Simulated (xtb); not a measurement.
xtb input (GFN1-xTB):

```bash
xtb mol.xyz --gfn 1 --sp --chrg 1 --uhf 1
```
mol.xyz:
```
3

Hg     0.00000000     0.00000000     0.00000000
I     -0.00000000    -0.00000000    -2.61216370
I      0.00000000     0.00000000     2.61216370
```

End of the output:

```
         :::::::::::::::::::::::::::::::::::::::::::::::::::::
         ::                     SUMMARY                     ::
         :::::::::::::::::::::::::::::::::::::::::::::::::::::
         :: total energy              -8.314887654453 Eh    ::
         :: gradient norm              0.022289477816 Eh/a0 ::
         :: HOMO-LUMO gap              5.511662776567 eV    ::
         ::.................................................::
         :: SCC energy                -8.329045908900 Eh    ::
         :: -> electrostatic           0.146378750563 Eh    ::
         :: repulsion energy           0.015496133336 Eh    ::
         :: dispersion energy         -0.001337878889 Eh    ::
         :: halogen bond corr.         0.000000000000 Eh    ::
         :: add. restraining           0.000000000000 Eh    ::
         :: total charge               1.000000000000 e     ::
         :::::::::::::::::::::::::::::::::::::::::::::::::::::

           -------------------------------------------------
          |                Property Printout                |
           -------------------------------------------------

    * Orbital Energies and Occupations

         #    Occupation            Energy/Eh            Energy/eV
      -------------------------------------------------------------
         1        2.0000           -1.1308110             -30.7709
         2        2.0000           -1.1307485             -30.7692
         3        2.0000           -0.7961620             -21.6647
         4        2.0000           -0.6851773             -18.6446
         5        1.9992           -0.6783740             -18.4595
         6        1.9992           -0.6783740             -18.4595
         7        1.5008           -0.6716577             -18.2767
         8        1.5008           -0.6716577             -18.2767 (HOMO)
         9                         -0.4691078             -12.7651 (LUMO)
        10                         -0.3722732             -10.1301
        11                         -0.3722732             -10.1301
        12                         -0.3117273              -8.4825
        13                         -0.3117273              -8.4825
        14                         -0.3114821              -8.4759
        15                         -0.3114821              -8.4759
        16                         -0.3107559              -8.4561
        17                         -0.3102940              -8.4435
        18                         -0.3102940              -8.4435
        19                         -0.1533573              -4.1731
       ...                                ...                  ...
Note: The following floating-point exceptions are signalling: IEEE_DENORMAL
normal termination of xtb
        22                          0.5607992              15.2601
      -------------------------------------------------------------
                  HL-Gap            0.2025499 Eh            5.5117 eV
             Fermi-level           -0.6210186 Eh          -16.8988 eV

  Mulliken/CM5 charges         n(s)   n(p)   n(d)
     1Hg    0.47472  0.52676   1.120  0.405  0.000
     2I     0.26265  0.23663   2.005  4.734 -0.002
     3I     0.26263  0.23661   2.005  4.734 -0.002

Wiberg/Mayer (AO) data.
largest (>0.10) Wiberg bond orders for each atom

 ---------------------------------------------------------------------------
     #   Z sym  total        # sym  WBO       # sym  WBO       # sym  WBO
 ---------------------------------------------------------------------------
     1  80 Hg   1.739 --     3 I    0.869     2 I    0.869
     2  53 I    1.281 --     1 Hg   0.869     3 I    0.412
     3  53 I    1.281 --     1 Hg   0.869     2 I    0.412
 ---------------------------------------------------------------------------

Topologies differ in total number of bonds
Writing topology from bond orders to xtbtopo.mol

 dipole moment from electron density (au)
     X       Y       Z
   0.0000  -0.0000  -0.0001  total (Debye):    0.000

           -------------------------------------------------
          | TOTAL ENERGY               -8.314887654453 Eh   |
          | GRADIENT NORM               0.022289477816 Eh/α |
          | HOMO-LUMO GAP               5.511662776567 eV   |
           -------------------------------------------------

------------------------------------------------------------------------
------------------------------------------------------------------------
 total:
 SCF:
```
